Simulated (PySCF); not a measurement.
Results of a calculation; reference values are marked as such.
CH9Ge2OSi

The system: CH9Ge2OSi, a small molecule (built as: Si site whose three back bonds go to GeH3, GeH3, OH; end group CH2); neutral, doublet. The structure, one conformer, was relaxed in the gas phase by PBE0-D3(BJ)/def2-SVP. No frequency run checks that it is a minimum.

SMILES: [CH2][Si](O)([GeH3])[GeH3]

Coordinates in Å:
```
Si1    -0.322   -0.062    0.393
Ge2     1.413    1.551    0.679
Ge3    -0.729   -0.418   -1.941
O4     -1.675    0.605    1.130
C5      0.164   -1.667    1.149
H6      1.719    1.781    2.171
H7      1.023    2.897    0.037
H8      2.698    1.044   -0.006
H9      0.397   -1.255   -2.581
H10    -0.833    0.915   -2.708
H11    -2.057   -1.181   -2.142
H12    -2.492    0.107    1.021
H13    -0.216   -1.999    2.123
H14     0.904   -2.333    0.689
```

EPR values by unrestricted B3LYP, IGLO-III on C O Si, def2-TZVP-core on Ge, pcH-1 on H (-core: s and p functions uncontracted, three tight s functions added).

Q: Predict g and the largest hyperfine couplings. Where does the spin sit?

A: g = 2.0016, 2.0021, 2.0032. The spin sits on C5 (99 %, bonded to 1 Si + 2 H) by Mulliken populations.
```tsv
atom	isotope	isotropic (MHz)	dipolar, principal values (MHz)
C5	13C	72.8	-70.8, -70.6, 141.4
H14	1H	-54.6	-34.2, -1.0, 35.2
H13	1H	-54.3	-34.3, -0.7, 35.0
Si1	29Si	50.3	-3.6, 0.3, 3.3
Ge2	73Ge	-31.9	-5.9, 2.7, 3.2
H7	1H	30.2	-1.2, -0.2, 1.4
```

Q: How do the isotropic couplings move with BHandHLYP?

A: C5 72.8 to 94.6 MHz, H14 -54.6 to -64.6 MHz, H13 -54.3 to -64.7 MHz, Si1 50.3 to 63.0 MHz.

Hyperfine couplings lack scalar relativity, which matters from Cu on.

Of two timed runs behind this (inputs of 14 atoms), the shorter took 5.2 min of wall time and the longer 5.7 min, on one thread of Intel Xeon Platinum 8488C. The hosts were shared with other jobs, which can slow a run.
